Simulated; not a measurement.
Values are calculated unless marked as measured or tabulated.
Q: Coulomb parameter of the 3d shell of the zinc ion Zn3+ in the model configuration [Ar] 3d7.5 4s1.5, as a second difference U = [E(n + 0.5) + E(n - 0.5) - 2 E(n)] / (0.5)^2 with all orbitals relaxed. "Bare": the charge of the atom changes with n. "Screened": the 4s shell takes up the change at fixed total charge, which measures U(3d,3d) + U(4s,4s) - 2 U(3d,4s). Code: a radial shooting solver on a logarithmic mesh with Libxc functionals. Model: scalar-relativistic Kohn-Sham, PBE, spin-unpolarised, spherical densities, finite nucleus; Fermi nuclear charge, rms radius 3.9283 fm. Estimate both.

A: U(bare) = 23.100 eV, U(screened by 4s) = 6.341 eV, against the Slater integral F0(3d,3d) = 32.720 eV with frozen orbitals.

Cost: 5 timed runs behind this took 0.11 to 0.12 s of wall time each (median 0.12 s), on one thread (processor not recorded).
